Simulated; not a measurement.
Task: Valence configurations of Am (all share [Rn]). All-electron calculation, scalar-relativistic Kohn-Sham, PBE, spin-polarised, spherical densities, finite nucleus; open shells are filled with parallel spins first (spin-orbit coupling, left out, can overturn this in heavy ions); Fermi nuclear charge, rms radius 5.9048 fm. Program: a radial shooting solver on a logarithmic mesh with Libxc functionals. Order these by energy: 5f6 7s1.5 7p1.5; 5f7 6d1 7s1; 5f6 6d1 7s2; 5f7 6d0.5 7s1.5; 5f7 7s1.5 7p0.5; 5f7 7s2; 5f6.5 7s2 7p0.5; 5f6 6d0.5 7s1.5 7p1; 5f7 7p2.

Result: From the lowest, in eV above it: 5f7 7s2 0.000; 5f7 6d0.5 7s1.5 0.945; 5f7 7s1.5 7p0.5 1.193; 5f7 6d1 7s1 1.671; 5f6.5 7s2 7p0.5 1.965; 5f6 6d1 7s2 3.492; 5f6 6d0.5 7s1.5 7p1 5.592; 5f7 7p2 5.617; 5f6 7s1.5 7p1.5 6.625. NIST lists [Rn] 5f7 7s2 as the ground configuration; this level of theory agrees among the configurations tried. The energies are those of spherical high-spin densities, not of single terms. No valid solution was reached for [Rn] 5f7.5 7s1.5.

Run times: 10 timed runs behind this (1 unconverged or failed) lasted 0.34 to 3.3 s of wall time each (median 0.35 s), on one thread (processor not recorded).
